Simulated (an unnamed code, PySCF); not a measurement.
Reaction (SMILES): CC1=C[CH]1 -> C1[C@]2C[C@H]12
Structures are relaxed separately at B3LYP-D3(BJ)/def2-TZVP in the unnamed code.

Property: isomerisation energy (0 K, with B3LYP-D3(BJ) harmonic zero-point energies), in kJ/mol. Correlated levels leave the core frozen unless marked. Open shells are spin-unrestricted. Spin-orbit coupling is left out. Non-relativistic. CBS marks a two-point X^-3 extrapolation of the correlation energy; Hartree-Fock from the larger set. The bracket is a focal-point correction in the basis named.

| level | program | isomerisation energy (kJ/mol) | minus last row |
|---|---|---|---|
| HF/cc-pVTZ | unnamed code | 66.0 | 20.7 |
| RI-HF/aug-cc-pVTZ | unnamed code | 67.1 | 21.8 |
| PBE/def2-TZVPD | unnamed code | 42.1 | -3.2 |
| PBE0/def2-TZVPD | unnamed code | 40.2 | -5.1 |
| TPSSh-D3(BJ)/def2-TZVPD | PySCF + dftd3 | 42.0 | -3.3 |
| TPSSh-D4/def2-TZVPD | PySCF + dftd4 | 41.8 | -3.5 |
| r2SCANh-D4/def2-TZVPD | unnamed code + dftd4 | 42.2 | -3.1 |
| HSE06/def2-TZVPD | unnamed code | 40.5 | -4.8 |
| CAM-B3LYP-D4/def2-TZVPD | unnamed code + dftd4 | 55.7 | 10.4 |
| LC-wPBE-D4/def2-TZVPD | unnamed code + dftd4 | 33.8 | -11.5 |
| wB97X-V/def2-TZVPD | unnamed code | 41.3 | -4.0 |
| B2PLYP-D3(BJ)/def2-TZVPD | unnamed code + dftd3 | 56.2 | 10.9 |
| MP2/STO-3G | unnamed code | 42.1 | -3.2 |
| MP2/6-31G | unnamed code | 73.2 | 27.9 |
| MP2/6-31G* | unnamed code | 38.7 | -6.6 |
| RI-MP2/CBS(cc-pVTZ,cc-pVQZ) | unnamed code | 39.7 | -5.6 |
| SCS-MP2/cc-pVTZ | unnamed code | 44.3 | -1.0 |
| CCSD/cc-pVTZ | unnamed code | 46.3 | 1.0 |
| CCSD(T)/6-31G* | unnamed code | 43.2 | -2.1 |
| CCSD(T)/cc-pVDZ | unnamed code | 41.3 | -4.0 |
| RI-MP2/CBS(cc-pVTZ,cc-pVQZ)+[CCSD(T)-MP2]/cc-pVTZ | unnamed code | 45.3 | 0.0 |
